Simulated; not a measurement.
Complexes of Ti with 0 d electrons: binding per atom (eV) at several levels, gas phase, relaxed structures. Core potentials for I in the def2 sets, no spin–orbit coupling. Binding counts from free atoms in the multiplicity of their measured ground term, without zero-point energy. Names give formal oxidation states. A dash marks a value that wasn't run or was left out as unsound. The structures are stationary points that may keep the symmetry of their start. Remarks come from the PBE and PBE0 runs and from stability tests at other levels; not every state was tested.

```
                         species    state            geometry  PBE-D4/def2-SVP  B3LYP-D4/6-31G  PBE0-D4/def2-SVP  PBE0-D4/def2-TZVP                        remarks
           Ti(OPh)Me3 (C9H14OTi)  singlet  r2SCAN-D4/def2-SVP             4.69            4.43              4.57               4.52  restricted SCF unstable in HF
     TiBr2(NMe2)2 (C4H12Br2N2Ti)  singlet    PBE0-D4/def2-SVP             4.09            3.86              3.97               3.93                              –
 (Me)2Ti(OSiH2)2O (C2H10O3Si2Ti)  singlet     PBE-D4/def2-SVP             4.22            3.85              4.08               4.09                              –
       Ti(C5H4Cl)Cl3 (C5H4Cl4Ti)  singlet  r2SCAN-D4/def2-SVP             4.85            4.37              4.67               4.63                              –
Ti(C5H4Me)2(NCO)2 (C14H14N2O2Ti)  singlet     PBE-D4/def2-SVP             5.30            4.84              5.14               5.06                              –
        Ti(OtBu)Cl3 (C4H9Cl3OTi)  singlet     PBE-D4/def2-SVP             4.33            4.05              4.20               4.15                              –
                            TiF4  singlet     PBE-D4/def2-SVP             5.40               –              4.88               4.84                              –
```

Question: Estimate the rows for (F)3Ti-O-SiH3 (TiSiOF3H3) (singlet, r2SCAN-D4/def2-SVP geometry); TiIF3 (singlet, r2SCAN-D4/def2-SVP geometry); TiIMe3 (C3H9ITi) (singlet, PBE-D4/def2-SVP geometry).

Answer: 
| species | state | geometry | PBE-D4/def2-SVP | B3LYP-D4/6-31G | PBE0-D4/def2-SVP | PBE0-D4/def2-TZVP |
| --- | --- | --- | --- | --- | --- | --- |
| (F)3Ti-O-SiH3 (TiSiOF3H3) | singlet | r2SCAN-D4/def2-SVP | 4.48 | 4.02 | 4.20 | 4.19 |
| TiIF3 | singlet | r2SCAN-D4/def2-SVP | 4.78 | – | 4.31 | 4.28 |
| TiIMe3 (C3H9ITi) | singlet | PBE-D4/def2-SVP | 3.82 | – | 3.71 | 3.68 |

Run times: 72 timed runs behind this (inputs of 5 to 33 atoms) took 0.55 s to 6 min of wall time each (median 10 s), on 2 to 4 threads of various AMD EPYC, Arm Neoverse and Intel Xeon processors, plus one NVIDIA H100 GPU for 17 of the runs. Among them: PBE-D4/def2-SVP single point (10 runs, 5 to 33 atoms), 0.55 to 9.5 s each on 2 to 4 threads, plus one NVIDIA H100 GPU for one of the runs; PBE0-D4/def2-SVP relaxation (21 atoms), 2.3 min on 4 threads. Launch command of the longest: `dft run in.yaml --threads 4 --pin off --events-out ev --progress --plain --max-ram 6963MiB`. Each time covers all that its run computed. The hosts and some GPUs were shared with other jobs. The program was a development build.
